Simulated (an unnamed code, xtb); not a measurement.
**C5H5BN2: 12 structures ranked**

12 gas-phase structures of C5H5BN2, from a drawn sample of its isomers (lower ones may exist). Each was relaxed with GFN2-xTB:

A. `Bc1n[nH]cc1C#C`, a singlet
B. `Bc1cc(C#C)[nH]n1`, a singlet
C. `Bc1ccnn1C#C`, a singlet
D. `Bc1[nH]ncc1C#C`, a singlet
E. `Bn1ccc(C#C)n1`, a singlet
F. `Bc1ccn(C#C)n1`, a singlet
G. `Bn1nccc1C#C`, a singlet
H. `Bc1cnn(C#C)c1`, a singlet
I. `Bc1cn[nH]c1C#C`, a singlet
J. `Bc1cc(C#C)n[nH]1`, a singlet
K. `Bn1cc(C#C)cn1`, a singlet
L. `Bc1c[nH]nc1C#C`, a singlet

Task: Which do you expect lowest at r2SCAN-D4/def2-SVP, and how would the others follow?

Result: Calculated order at r2SCAN-D4/def2-SVP: K (0.0), G (1.2), E (5.5), D (49.1), I (55.3), J (56.8), L (62.3), B (69.6), A (70.7), C (121.1), H (124.3), F (139.0) kJ/mol. Less than 1 kcal/mol parts K and G; I and J; B and A; C and H, so the order within those pairs means little.

Energies above the lowest of each column, in kJ/mol; the last columns are at B3LYP-D3(BJ)/def2-SVP geometries and were run for some of them only (a dash: not run or not comparable):

```
structure  GFN2-xTB  HF/STO-3G  r2SCAN-D4/def2-SVP  B3LYP-D3(BJ)/def2-SVP  CCSD(T)/def2-SVP + ΔMP2/def2-TZVPP
        K       2.4        0.0                 0.0                    0.0                                 0.0
        G       0.0        4.2                 1.2                    2.4                                 3.6
        E       5.5        4.9                 5.5                    5.8                                 3.6
        D      80.7       98.9                49.1                   56.8                                64.5
        I      86.5      101.7                55.3                   61.9                                67.3
        J      88.0      102.1                56.8                   63.8                                68.7
        L      95.0      105.3                62.3                      –                                   –
        B      98.7      111.9                69.6                      –                                   –
        A     100.9      113.0                70.7                      –                                   –
        C      80.8      147.5               121.1                      –                                   –
        H      88.1      145.2               124.3                      –                                   –
        F      97.7      158.5               139.0                      –                                   –
```

CCSD(T)/def2-SVP + ΔMP2/def2-TZVPP has E and G and K within 1 kcal/mol of each other at the bottom, and every level picks one of them. Flexible structures stand in one conformer each, not always the lowest. Frequencies (GFN2-xTB) were run for D, E, G, I, J, K alone. ΔMP2 is the change of the MP2 energy from the smaller to the larger basis.

Over these structures GFN2-xTB departs from r2SCAN-D4/def2-SVP by 25.2 kJ/mol on average once a common shift is removed. The r2SCAN-D4/def2-SVP energy: about 8 s on a shared host (unnamed code).

Hardware for the timed runs behind this: 2 threads of Intel Xeon at 2.5 GHz (Skylake/Cascade Lake). The machines were shared, and the unnamed code was a development build.
